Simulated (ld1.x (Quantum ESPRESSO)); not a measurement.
**Plane-wave convergence, TM potential for H**

```json
{"Element": "hydrogen", "Generator": "ld1.x (Quantum ESPRESSO) 7.5", "Type": "norm-conserving Troullier–Martins (Kleinman–Bylander form)", "Functional": "PBE", "Relativity": "scalar-relativistic", "Frozen core": "none", "Valence charge": "1", "Reference configuration": "1s1", "Partial waves": "2p channel at 0.3 Ry: rc 0.70 bohr; 1s (bound): rc 0.85 bohr", "Local potential": "the s channel", "Core correction": "none"}
```

The pseudo-atom Hamiltonian at the reference potential is diagonalised in spherical Bessel functions j_l(qr) that vanish at 20 bohr, with q² up to the cutoff. All-electron valence levels (Ry): 1s -0.4772.

Question: How do the lowest levels (Ry) of each channel move with the cutoff, and are there ghosts?

Answer:

```
cutoff (Ry)    p #1    p #2     s #1    d #1    f #1  Σ f·Δε (mRy)
          8  0.0294  0.1001  -0.4154  0.0773  0.1194          61.8
         15  0.0294  0.1000  -0.4469  0.0773  0.1194          30.3
         25  0.0294  0.1000  -0.4644  0.0773  0.1194          12.9
         40  0.0294  0.1000  -0.4736  0.0773  0.1194           3.7
         55  0.0294  0.1000  -0.4761  0.0773  0.1194           1.1
         80  0.0294  0.1000  -0.4770  0.0773  0.1194           0.2
        400  0.0294  0.1000  -0.4772  0.0773  0.1194           0.0
```

Result: no extra level below or beside the all-electron valence levels (p, s, d, f tested); 10 mRy is reached at 30 Ry and 1 mRy at 60 Ry.

The run behind this took 1.3 s (wall time) on one thread (processor not recorded).
